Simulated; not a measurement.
Basis-set extrapolation for C$_{2}$H$_{8}$AlBN$_{2}$ (`[BH2][Al]1[NH]C[N]1C`) (PBE0-D4/def2-TZVP geometry, frozen core). Multiplicity 1, RHF reference.

```csv
,def2-TZVPP,def2-QZVPP
HF,-455.961634,-455.979306
MP2 correlation,-0.927733,-0.990296
CCSD(T) correlation,-1.018101,not run
```

Energies in hartree. Use E(X) = E(∞) + A·exp(−7.88·√X) for Hartree–Fock and E(X) = E(∞) + B·X^(−2.97) for correlation, with X = 3 and 4, and add CCSD(T) minus MP2 of the smaller set to the MP2 limit.

Question: What is the CCSD(T) energy at the basis-set limit?

Answer: HF limit: -455.979306 + (-0.017672) × 0.13774 = -455.98174. MP2 limit: -0.990296 + (-0.062563) × 0.74074 = -1.03664. Higher-order term: -1.018101 − (-0.927733) = -0.09037. Total: -457.10875 hartree, 338.7 kJ/mol below CCSD(T)/def2-TZVPP.

Wall-clock times of runs on this molecule (14 atoms): PBE0-D4/def2-TZVPP single point, 4.1 s; CCSD(T)/def2-TZVPP single point, 21 min. They ran on 4 threads of Arm Neoverse V2. The hosts were shared, so the times are rough. The program was a development build.
